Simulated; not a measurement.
Problem. Charge is removed step by step from the 6d down level of Mt, starting from [Rn] 5f14 6d(up 5, down 2) 7s2. Code: a radial shooting solver on a logarithmic mesh with Libxc functionals. Model: scalar-relativistic Kohn-Sham, BLYP, spin-polarised, spherical densities, finite nucleus; Fermi nuclear charge, rms radius 6.02 fm (estimated from 0.836 A^(1/3) + 0.57 fm). At the starting occupation the eigenvalue is -4.941 eV. Estimate the energy to remove one whole electron from this level, the eigenvalue at the end, and how far E(n) bends from a straight line.

Solution. Delta-SCF 9.291 eV; final eigenvalue -13.866 eV; the deviation from the straight line is -1.116 eV at 0.5 electron removed, the largest on the grid computed. Slater's transition state (half an electron removed) gives 9.235 eV. Integrating minus the eigenvalue over the occupation (Janak's theorem) gives 9.291 eV. In this scalar-relativistic scheme the density is built from large components alone, so the theorem holds only approximately. The mean slope of the eigenvalue, de/dn, is 8.93 eV per electron.

Timing: 9 timed runs behind this needed 0.51 to 0.59 s of wall time each (median 0.55 s), on one thread (processor not recorded).
